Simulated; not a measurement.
Calculated with an electronic-structure code (gas phase, PBE0-D4/def2-TZVP geometries, no zero-point term in ΔE). CCSD(T)/CBS adds triple-zeta CCSD(T) − MP2 to the extrapolated MP2 energy (def2 sets, frozen cores). This one scheme is used for every species. DFT in def2-TZVPP. B3LYP here is the variant with VWN-RPA as its local correlation; programs differ in this. Each species was taken in one conformer, which may not be the lowest.

Reaction (substitution at a C–N bond): `NC([SiH3])S` + CH₃SH → `CSC([SiH3])S` + NH₃

```tsv
level	ΔE (kJ/mol)	difference from CCSD(T)/CBS
PBE-D4	-36.0	2.4
r2SCAN-D4	-34.2	4.2
PBE0-D4	-34.0	4.4
B3LYP-D4	-33.2	5.2
ωB97X-V	-28.8	9.6
ωB97M-V	-32.1	6.3
B2PLYP	-29.9	8.5
PBE	-29.7	8.7
r2SCAN	-32.4	6.0
PBE0	-28.2	10.2
B3LYP	-22.9	15.5
HF/def2-TZVPP	-14.2	24.2
MP2/def2-TZVPP	-41.5	-3.1
SCS-MP2/def2-TZVPP	-35.0	3.4
CCSD/def2-TZVPP	-28.7	9.7
CCSD(T)/def2-TZVPP	-33.0	5.4
HF/def2-QZVPP	-14.5	23.9
MP2/def2-QZVPP	-44.8	-6.4
SCS-MP2/def2-QZVPP	-37.9	0.5
HF/CBS(def2)	-14.6	23.8
MP2/CBS(def2)	-47.0	-8.6
CCSD/CBS(def2)	-34.2	4.2
CCSD(T)/CBS	-38.4	0
```

Largest T1 diagnostic among the species: 0.011.

In def2-TZVPP, CCSD(T) changes the Hartree–Fock value by −18.8 kJ/mol (the triples alone add −4.2 kJ/mol) and MP2 changes it by −27.3 kJ/mol. The D4 term adds −10.3 kJ/mol with B3LYP and −5.8 kJ/mol with PBE0; it sums over pairs of atoms, weighted by their polarisabilities, and B3LYP, whose exchange is more repulsive, gets the larger term.

CCSD(T)/CBS has its own doubt, a few kJ/mol and more with outer-core shells, so smaller differences from it don't rank the levels.

Wall times of runs on species here (4 to 13 atoms): B97M-V/def2-TZVPP single point (2 runs), 0.9 to 1.2 s each; r2SCAN-D4/def2-TZVPP single point (4 runs), 0.65 to 7.5 s each; wB97M-V/def2-TZVPP single point (4 runs), 1.1 to 19 s each; CCSD(T)/def2-TZVPP single point (4 runs), 1.4 s to 5.5 min each. They ran on 2 to 4 threads of various AMD EPYC, Arm Neoverse and Intel Xeon processors. The hosts were shared, so the times are rough. The program was a development build.
